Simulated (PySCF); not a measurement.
NMR parameters of RuCp(CO)2(PH2)

RuCp(CO)2(PH2), C7H7O2PRu, point group C1.

Bonds: Ru1-C2, Ru1-C3, Ru1-C4, Ru1-C5, Ru1-C6, Ru1-C12, Ru1-C14, Ru1-P16, C2-C3, C2-C6, C3-C4, C4-C5, C5-C6, C12-O13, C14-O15. C2 carries H7; C3 carries H8; C4 carries H9; C5 carries H10; C6 carries H11; P16 carries H17, H18.

GIAO calculations in PySCF 2.14.0 with density-fitted response routines on the PBE0-D3(BJ)/def2-SVP structure: isolated species, scalar relativity only through the core potential, equivalent atoms averaged; basis pcSseg-1 (def2-TZVP on Ru).

Task: Give the isotropic shieldings (ppm) with B3LYP, PBE0.

Result: 
```json
{"atoms": "P16", "environment": "phosphorus bonded to Ru, 2 H", "B3LYP": "533.0", "PBE0": "566.8"}
{"atoms": "O13/O15", "environment": "oxygen bonded to C", "B3LYP": "-74.9", "PBE0": "-72.9"}
{"atoms": "C12/C14", "environment": "carbon bonded to O, Ru", "B3LYP": "-45.1", "PBE0": "-39.5"}
{"atoms": "C2/C3/C4/C5/C6", "environment": "carbon bonded to 2 C, Ru, H", "B3LYP": "86.3", "PBE0": "92.3"}
{"atoms": "H7/H8/H9/H10/H11", "environment": "hydrogen on a carbon bonded to 2 C, Ru", "B3LYP": "26.41", "PBE0": "26.21"}
{"atoms": "H17/H18", "environment": "hydrogen on a phosphorus bonded to Ru", "B3LYP": "30.13", "PBE0": "29.99"}
{"atoms": "HOMO–LUMO gap (eV)", "environment": "–", "B3LYP": "4.94", "PBE0": "5.35"}
```

Task: And the chemical shifts, against references computed in the same way?

Result: 
| atoms | nucleus, reference | B3LYP | PBE0 |
| --- | --- | --- | --- |
| P16 | ³¹P, H3PO4 | -235.6 | -256.7 |
| O13/O15 | ¹⁷O, H2O | 409.0 | 407.5 |
| C12/C14 | ¹³C, TMS | 224.3 | 223.9 |
| C2/C3/C4/C5/C6 | ¹³C, TMS | 93.0 | 92.1 |
| H7/H8/H9/H10/H11 | ¹H, TMS | 4.97 | 5.05 |
| H17/H18 | ¹H, TMS | 1.26 | 1.28 |

Task: Which part of the shielding of P16 depends on the functional?

Result: Diamagnetic: B3LYP 965, PBE0 964 ppm; paramagnetic: B3LYP -432, PBE0 -397 ppm. The diamagnetic part, set mainly by inner electrons, hardly moves; the paramagnetic part goes with low-lying magnetically allowed excitations and carries the spread.

Ru is described by an effective core potential, so it has no shielding of its own here; spin–orbit effects on the atoms bonded to it, which can be large, are absent, and the values of these neighbours are rough. The averaged C atoms aren't alike in the static structure (σ from 66 to 96 ppm); the average presumes fast exchange among these sites. Unscaled 17O shifts of doubly bonded oxygen tend to come out too high, by tens of ppm or more. Experimental scales use liquid or dissolved standards, which lie at an offset from isolated H2O (liquid H2O: subtract about 36 ppm) and H3PO4.

Wall time of the runs with 18 atoms in the input: B3LYP/pcSseg-1 Ru:def2-TZVP NMR shielding, 3.5 min; PBE0/pcSseg-1 Ru:def2-TZVP NMR shielding, 4.4 min. They ran on one thread of Intel Xeon at 2.5 GHz. This isn't a like-for-like benchmark. The hosts were shared with other jobs, which can slow a run.
